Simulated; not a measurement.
Reactions of C3H7FSn (`[CH3][SnH2][CH]=CF`).

Gas-phase electronic energies from the program, PBE0-D4/def2-TZVP geometries. CCSD(T)/CBS adds triple-zeta CCSD(T) − MP2 to the extrapolated MP2 energy (def2 sets, frozen cores). This one scheme is used for every species. Double bonds are as drawn, so ΔE can hold a change between cis and trans. Elements past krypton have def2 core potentials. For Br, Sn outer-core shells are correlated without core-valence functions, which leaves a few kJ/mol of doubt a bond. Scalar relativity is left out up to krypton. One conformer a species, not always the lowest.

```tsv
reaction	CCSD(T)/CBS(def2) (eV)
`[CH3][SnH2]/[CH]=C\F` + `N=C=O` → `[CH3][SnH2][N]=C=O` + `C=CF`	-0.65
`[CH3][SnH2]/[CH]=C\F` + `C=C` → `[CH3][SnH3]` + `C=C/C=C\F`	?
`[CH3][SnH2]/[CH]=C\F` + HBr → `F/C=C/Br` + `[CH3][SnH3]`	0.68
`[CH3][SnH2]/[CH]=C\F` + `O=[CH][AlH][OH]` → `[CH3][SnH2][CH]=O` + `[OH][AlH]/[CH]=C/F`	-0.24
`[CH3][SnH2]/[CH]=C\F` + `COB[SiH3]` → `[CH3][SnH2][BH][SiH3]` + `CO/C=C/F`	2.24
```

Task: Fill in the missing values. (Estimate.)

Result: The calculation gave: `[CH3][SnH2]/[CH]=C\F` + `C=C` → `[CH3][SnH3]` + `C=C/C=C\F`: +0.07 eV.

Largest T1 diagnostic: 0.018, for `N=C=O`.

Wall times of runs on species here: PBE0-D4/def2-TZVP vibrational analysis (10 runs), 3.5 s to 2.4 min each. They ran on 2 threads of various AMD EPYC, Arm Neoverse and Intel Xeon processors (where recorded), plus one NVIDIA H100 GPU for one of the runs. Some shared hosts and GPUs; development build.
